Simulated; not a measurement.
All-electron atom: Ra LXXVI in [Ne] 3s2 3p1.

Calculated with a radial shooting solver on a logarithmic mesh with Libxc functionals: scalar-relativistic Kohn-Sham, LDA (Slater exchange, VWN5 correlation), spin-polarised, spherical densities, finite nucleus; open shells are filled with parallel spins first (spin-orbit coupling, left out, can overturn this in heavy ions); Fermi nuclear charge, rms radius 5.7211 fm.

Energy parts (eV):
| part | energy |
|---|---|
| total | -475382.47 |
| kinetic | 574283.44 |
| electron-nucleus | -1079554.81 |
| Hartree | 34665.79 |
| exchange-correlation | -4776.89 |

Orbitals (lengths in bohr, moments of r in powers of bohr):
[
 {"orbital": "1s up", "occ.": "1", "eigenvalue (eV)": "-111132.7", "<r>": "0.01457"},
 {"orbital": "1s down", "occ.": "1", "eigenvalue (eV)": "-111127.3", "<r>": "0.01457"},
 {"orbital": "2s up", "occ.": "1", "eigenvalue (eV)": "-25880.29", "<r>": "0.06056"},
 {"orbital": "2s down", "occ.": "1", "eigenvalue (eV)": "-25875.48", "<r>": "0.06055"},
 {"orbital": "2p up", "occ.": "3", "eigenvalue (eV)": "-22925.08", "<r>": "0.05556"},
 {"orbital": "2p down", "occ.": "3", "eigenvalue (eV)": "-22919.23", "<r>": "0.05556"},
 {"orbital": "3s up", "occ.": "1", "eigenvalue (eV)": "-10540.50", "<r>": "0.1465"},
 {"orbital": "3s down", "occ.": "1", "eigenvalue (eV)": "-10522.61", "<r>": "0.1465"},
 {"orbital": "3p up", "occ.": "1", "eigenvalue (eV)": "-9683.753", "<r>": "0.1464"},
 {"orbital": "3p down", "occ.": "0", "eigenvalue (eV)": "-9666.001", "<r>": "0.1464"}
]

The highest occupied level is 3p up at -9683.8 eV. Summed over all electrons, <r^2> = 0.1057 bohr^2, which gives a Langevin (diamagnetic) susceptibility term of -0.0837 x 10^-6 cm^3/mol. The density falls to 0.001 e/bohr^3 at r = 0.45 bohr. Spin moment in Bohr magnetons: 1. The spin density at the nucleus is -131.0 e/bohr^3 (1s -125.8, 2s -29.8, 3s 24.6). For comparison, the ionisation energy in NIST's Atomic Spectra Database is 10360 eV (theoretical). In exact Kohn-Sham theory the highest level is minus the ionisation energy, but local and semilocal functionals leave it too shallow, through self-interaction and a potential that decays too fast; potentials with the right tail come closer. The electron density at the nucleus is 4.824e+06 e/bohr^3 (large components only).

Time and hardware: the calculation behind this needed 0.11 s of wall time on one thread (processor not recorded).
